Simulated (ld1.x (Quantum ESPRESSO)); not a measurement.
## berkelium TM: all-electron and pseudo phase curves

- Element: berkelium
- Generator: ld1.x (Quantum ESPRESSO) 7.5
- Type: norm-conserving Troullier–Martins (Kleinman–Bylander form)
- Functional: PBE
- Relativity: fully relativistic
- Frozen core: [Xe] 4f14 5d10 5f8
- Valence charge: 11
- Reference configuration: 6s2 6p6 6d1 7s1 7p0 (charge +1)
- Partial waves: 6p (bound): rc 1.55 bohr; 6d (bound): rc 3.50 bohr; 6s (bound): rc 1.90 bohr
- Local potential: the s channel
- Core correction: none

Open shells are filled in proportion to 2j + 1 (rel_dist='average').

Occupied shells without a wave of their own: 7s. They enter only through the test configuration that unscreens the potential.

The phase is arctan(r·u′/u) with u = r·R(r), unwrapped; energies in Ry, scanned from -7 to 5 Ry. A pole is an energy at which the radial function vanishes at the test radius. The pseudo phase is shifted by a multiple of π to meet the all-electron one at the reference energy, and phase errors are pseudo minus all-electron; the curves can meet again beyond the range given. Levels narrower than the energy grid can be missing from the lists of poles.

| channel | radius (bohr) | reference energy (Ry) | poles, all-electron | poles, pseudo | unbroken range about the reference energy with phases within 0.05 rad | phase error 1 Ry above the reference energy (rad) |
| --- | --- | --- | --- | --- | --- | --- |
| s | 3.79 | -4.72 | -4.71, 0.05, 4.45 | -4.71, -0.23, 3.11 | below -1.3 | -0.000 |
| p1/2 | 3.79 | -3.14 | -3.13, 0.76 | -3.13, 0.77 | the whole range | +0.000 |
| p3/2 | 3.79 | -2.21 | -2.18, 1.33 | -2.18, 1.23 | below -0.3 | -0.001 |
| d3/2 | 3.79 | -0.60 | -0.33, 2.88 | -0.33, 2.79 | below 1.0 | -0.003 |
| d5/2 | 3.79 | -0.55 | -0.23, 3.04 | -0.23, 2.89 | below 0.9 | -0.004 |

The potential misses its own reference levels by up to 1.0 eV, so it is not fit for use.

Phases in the d3/2 channel:

```json
{"E (Ry)": "-7.00", "all-electron": "1.467", "pseudo": "1.467"}
{"E (Ry)": "-6.74", "all-electron": "1.465", "pseudo": "1.465"}
{"E (Ry)": "-6.48", "all-electron": "1.463", "pseudo": "1.463"}
{"E (Ry)": "-6.22", "all-electron": "1.460", "pseudo": "1.460"}
{"E (Ry)": "-5.96", "all-electron": "1.458", "pseudo": "1.458"}
{"E (Ry)": "-5.70", "all-electron": "1.455", "pseudo": "1.455"}
{"E (Ry)": "-5.44", "all-electron": "1.452", "pseudo": "1.452"}
{"E (Ry)": "-5.18", "all-electron": "1.449", "pseudo": "1.449"}
{"E (Ry)": "-4.92", "all-electron": "1.445", "pseudo": "1.445"}
{"E (Ry)": "-4.66", "all-electron": "1.441", "pseudo": "1.441"}
{"E (Ry)": "-4.40", "all-electron": "1.437", "pseudo": "1.437"}
{"E (Ry)": "-4.14", "all-electron": "1.432", "pseudo": "1.432"}
{"E (Ry)": "-3.88", "all-electron": "1.427", "pseudo": "1.427"}
{"E (Ry)": "-3.62", "all-electron": "1.421", "pseudo": "1.421"}
{"E (Ry)": "-3.36", "all-electron": "1.414", "pseudo": "1.414"}
{"E (Ry)": "-3.10", "all-electron": "1.406", "pseudo": "1.406"}
{"E (Ry)": "-2.84", "all-electron": "1.397", "pseudo": "1.397"}
{"E (Ry)": "-2.58", "all-electron": "1.385", "pseudo": "1.385"}
{"E (Ry)": "-2.32", "all-electron": "1.371", "pseudo": "1.371"}
{"E (Ry)": "-2.06", "all-electron": "1.354", "pseudo": "1.354"}
{"E (Ry)": "-1.80", "all-electron": "1.330", "pseudo": "1.330"}
{"E (Ry)": "-1.54", "all-electron": "1.295", "pseudo": "1.295"}
{"E (Ry)": "-1.28", "all-electron": "1.234", "pseudo": "1.234"}
{"E (Ry)": "-1.02", "all-electron": "1.095", "pseudo": "1.094"}
{"E (Ry)": "-0.76", "all-electron": "0.334", "pseudo": "0.333"}
{"E (Ry)": "-0.50", "all-electron": "-1.370", "pseudo": "-1.370"}
{"E (Ry)": "-0.24", "all-electron": "-1.630", "pseudo": "-1.630"}
{"E (Ry)": "0.02", "all-electron": "-1.744", "pseudo": "-1.744"}
{"E (Ry)": "0.28", "all-electron": "-1.848", "pseudo": "-1.849"}
{"E (Ry)": "0.54", "all-electron": "-2.001", "pseudo": "-2.005"}
{"E (Ry)": "0.80", "all-electron": "-2.340", "pseudo": "-2.360"}
{"E (Ry)": "1.06", "all-electron": "-3.282", "pseudo": "-3.341"}
{"E (Ry)": "1.32", "all-electron": "-4.116", "pseudo": "-4.146"}
{"E (Ry)": "1.58", "all-electron": "-4.403", "pseudo": "-4.418"}
{"E (Ry)": "1.84", "all-electron": "-4.528", "pseudo": "-4.539"}
{"E (Ry)": "2.10", "all-electron": "-4.600", "pseudo": "-4.609"}
{"E (Ry)": "2.36", "all-electron": "-4.647", "pseudo": "-4.656"}
{"E (Ry)": "2.62", "all-electron": "-4.683", "pseudo": "-4.692"}
{"E (Ry)": "2.88", "all-electron": "-4.713", "pseudo": "-4.723"}
{"E (Ry)": "3.14", "all-electron": "-4.739", "pseudo": "-4.751"}
{"E (Ry)": "3.40", "all-electron": "-4.765", "pseudo": "-4.780"}
{"E (Ry)": "3.66", "all-electron": "-4.792", "pseudo": "-4.814"}
{"E (Ry)": "3.92", "all-electron": "-4.824", "pseudo": "-4.856"}
{"E (Ry)": "4.18", "all-electron": "-4.864", "pseudo": "-4.920"}
{"E (Ry)": "4.44", "all-electron": "-4.924", "pseudo": "-5.037"}
{"E (Ry)": "4.70", "all-electron": "-5.027", "pseudo": "-5.349"}
{"E (Ry)": "4.96", "all-electron": "-5.266", "pseudo": "-6.515"}
```

The run behind this took 5.6 s of wall time on one thread (processor not recorded).
